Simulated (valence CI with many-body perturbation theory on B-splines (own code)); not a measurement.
**At69+: electric-dipole lines**

Method: relativistic CI+MBPT: six valence electrons over a frozen Dirac-Fock core [Ne], a basis of 9 s, 9 p, 8 d, 6 f, 3 g, 1 h functions for each j, with the one-electron correlation potential Σ1 (screened to all orders), the two-electron term Σ2, the three-electron term Σ3, Breit, model QED; selected single and double excitations, second order for the rest, scaled by the run's own slope (own B-spline code, finite nucleus).

The last digits are not significant, and no measured levels were compared; by estimate large intervals hold to a few tenths of a per cent, small ones and those within an open d or f shell to about a per cent. Among the levels kept, up to 1100 cm⁻¹ of a level comes from second order outside the variational space, and about a tenth of that is noise between levels of different J, which matters for small intervals.

Lines 101 to 141 of 141 in falling wavelength, among levels below 1166.8 eV, chosen from the strongest by gf and those to the six lowest levels. Wavelengths and rates use the calculated energies. Electric multipoles are in the length gauge with retardation, E1 and E2 with the static RPA response of the core. Weak lines are less certain than strong ones. Lines between different terms over intervals too small for the method are left out, as are lines whose strength nearly cancels. The highest levels of a list are the least certain.

Levels are named by their leading jj configuration (3d3/2^4 stands for four electrons in 3d with j = 3/2), which in mixed levels can hold well under half, so a name can repeat and another be missing. Letters in brackets count levels of one name in rising energy.

```csv
λ vac (Å),Upper,Lower,A (s⁻¹),S (a.u.) with core polarisation,S without
26.76,(3s^2 3p1/2 3p3/2^2 3d5/2) J=2 [b],(3s^2 3p1/2 3p3/2^3) J=2,2.19e+11,1.04e-02,1.05e-02
26.69,(3s^2 3p1/2^2 3d3/2 3d5/2) J=4,(3s^2 3p1/2^2 3p3/2 3d3/2) J=3,6.21e+11,5.25e-02,5.31e-02
26.63,(3s^2 3p1/2^2 3d3/2 3d5/2) J=1,(3s^2 3p1/2^2 3p3/2 3d3/2) J=0,3.05e+11,8.52e-03,8.61e-03
26.62,(3s^2 3p1/2^2 3d3/2 3d5/2) J=1,(3s^2 3p1/2^2 3p3/2 3d3/2) J=1,2.85e+11,7.94e-03,8.03e-03
26.58,(3s^2 3p1/2 3p3/2^2 3d5/2) J=1 [b],(3s^2 3p1/2 3p3/2^3) J=2,3.24e+11,9.02e-03,9.12e-03
26.41,(3s^2 3p1/2^2 3p3/2 3d5/2) J=3,(3s^2 3p1/2^2 3p3/2^2) J=2,1.04e+12,6.62e-02,6.69e-02
26.38,(3s^2 3p1/2^2 3d3/2 3d5/2) J=2,(3s^2 3p1/2^2 3p3/2 3d3/2) J=2,2.22e+11,1.01e-02,1.02e-02
26.32,(3s^2 3p1/2^2 3d5/2^2) J=0,(3s^2 3p1/2^2 3p3/2 3d5/2) J=1,1.37e+12,1.23e-02,1.24e-02
26.19,(3s^2 3p1/2^2 3d5/2^2) J=4,(3s^2 3p1/2^2 3p3/2 3d5/2) J=4,2.93e+11,2.34e-02,2.36e-02
26.14,(3s^2 3p1/2 3p3/2^2 3d5/2) J=2 [b],(3s^2 3p1/2 3p3/2^3) J=1,8.22e+11,3.62e-02,3.66e-02
26.09,(3s^2 3p1/2^2 3d5/2^2) J=2,(3s^2 3p1/2^2 3p3/2 3d5/2) J=2,7.82e+11,3.43e-02,3.46e-02
26.02,(3s^2 3p1/2^2 3d3/2 3d5/2) J=1,(3s^2 3p1/2^2 3p3/2 3d3/2) J=2,4.15e+10,1.08e-03,1.09e-03
25.97,(3s^2 3p1/2 3p3/2^2 3d5/2) J=1 [b],(3s^2 3p1/2 3p3/2^3) J=1,8.55e+11,2.22e-02,2.24e-02
25.64,(3s^2 3p1/2^2 3p3/2 3d5/2) J=1,(3s^2 3p1/2^2 3p3/2^2) J=2,8.69e+10,2.17e-03,2.19e-03
20.00,(3s^2 3p1/2^2 3d5/2^2) J=4,(3s^2 3p1/2^2 3p3/2 3d3/2) J=3,2.48e+09,8.83e-05,8.93e-05
19.64,(3s^2 3p1/2^2 3d5/2^2) J=2,(3s^2 3p1/2^2 3p3/2 3d3/2) J=3,1.18e+09,2.21e-05,2.23e-05
19.63,(3s^2 3p1/2^2 3d5/2^2) J=2,(3s^2 3p1/2^2 3p3/2 3d3/2) J=1,3.02e+09,5.63e-05,5.69e-05
19.30,(3s^2 3p1/2^2 3d5/2^2) J=2,(3s^2 3p1/2^2 3p3/2 3d3/2) J=2,1.40e+09,2.49e-05,2.52e-05
18.71,(3s^2 3p1/2^2 3d5/2^2) J=0,(3s^2 3p1/2^2 3p3/2 3d3/2) J=1,3.00e+08,9.70e-07,9.83e-07
13.57,(3s 3p1/2^2 3p3/2^3) J=1,(3s^2 3p1/2^2 3p3/2^2) J=0,7.62e+11,2.82e-03,2.85e-03
13.54,(3s 3p1/2^2 3p3/2^3) J=2,(3s^2 3p1/2^2 3p3/2^2) J=2,2.62e+12,1.61e-02,1.63e-02
13.25,(3s^2 3p1/2 3p3/2^2 3d3/2) J=1 [a],(3s^2 3p1/2^2 3p3/2^2) J=0,5.40e+11,1.86e-03,1.88e-03
13.23,(3s 3p1/2^2 3p3/2^3) J=1,(3s^2 3p1/2^2 3p3/2^2) J=2,1.55e+12,5.31e-03,5.37e-03
12.99,(3s^2 3p1/2 3p3/2^2 3d3/2) J=2 [a],(3s^2 3p1/2^2 3p3/2^2) J=2,3.29e+09,1.78e-05,1.80e-05
12.92,(3s^2 3p1/2 3p3/2^2 3d3/2) J=1 [a],(3s^2 3p1/2^2 3p3/2^2) J=2,8.69e+11,2.77e-03,2.81e-03
12.86,(3s^2 3p1/2 3p3/2^2 3d3/2) J=3 [a],(3s^2 3p1/2^2 3p3/2^2) J=2,1.47e+11,1.08e-03,1.10e-03
12.53,(3s^2 3p1/2 3p3/2^2 3d3/2) J=2 [b],(3s^2 3p1/2^2 3p3/2^2) J=2,6.72e+11,3.26e-03,3.30e-03
12.39,(3s^2 3p1/2 3p3/2^2 3d3/2) J=1 [b],(3s^2 3p1/2^2 3p3/2^2) J=0,2.63e+11,7.40e-04,7.50e-04
12.32,(3s^2 3p1/2 3p3/2^2 3d3/2) J=3 [b],(3s^2 3p1/2^2 3p3/2^2) J=2,8.55e+12,5.53e-02,5.60e-02
12.21,(3s^2 3p1/2 3p3/2^2 3d3/2) J=1 [c],(3s^2 3p1/2^2 3p3/2^2) J=0,1.23e+13,3.32e-02,3.36e-02
12.20,(3s^2 3p1/2 3p3/2^2 3d3/2) J=2 [c],(3s^2 3p1/2^2 3p3/2^2) J=2,1.30e+13,5.83e-02,5.91e-02
12.11,(3s^2 3p1/2 3p3/2^2 3d3/2) J=1 [b],(3s^2 3p1/2^2 3p3/2^2) J=2,1.34e+13,3.53e-02,3.57e-02
11.93,(3s^2 3p1/2 3p3/2^2 3d3/2) J=1 [c],(3s^2 3p1/2^2 3p3/2^2) J=2,5.61e+12,1.41e-02,1.43e-02
11.24,(3s^2 3p1/2 3p3/2^2 3d5/2) J=1 [a],(3s^2 3p1/2^2 3p3/2^2) J=0,2.42e+10,5.08e-05,5.15e-05
11.20,(3s^2 3p1/2 3p3/2^2 3d5/2) J=3 [a],(3s^2 3p1/2^2 3p3/2^2) J=2,7.48e+09,3.63e-05,3.68e-05
11.00,(3s^2 3p1/2 3p3/2^2 3d5/2) J=1 [a],(3s^2 3p1/2^2 3p3/2^2) J=2,1.04e+08,2.05e-07,2.07e-07
10.88,(3s^2 3p1/2 3p3/2^2 3d5/2) J=1 [b],(3s^2 3p1/2^2 3p3/2^2) J=0,4.49e+09,8.57e-06,8.66e-06
10.80,(3s^2 3p1/2 3p3/2^2 3d5/2) J=2 [a],(3s^2 3p1/2^2 3p3/2^2) J=2,4.38e+08,1.36e-06,1.38e-06
10.73,(3s^2 3p1/2 3p3/2^2 3d5/2) J=3 [b],(3s^2 3p1/2^2 3p3/2^2) J=2,3.09e+07,1.32e-07,1.32e-07
10.69,(3s^2 3p1/2 3p3/2^2 3d5/2) J=2 [b],(3s^2 3p1/2^2 3p3/2^2) J=2,9.32e+09,2.81e-05,2.85e-05
10.66,(3s^2 3p1/2 3p3/2^2 3d5/2) J=1 [b],(3s^2 3p1/2^2 3p3/2^2) J=2,2.48e+11,4.46e-04,4.51e-04
```

The calculation behind this took 9.4 min of wall time on one thread of Intel Xeon at 2.3 GHz. The host was shared with other jobs.
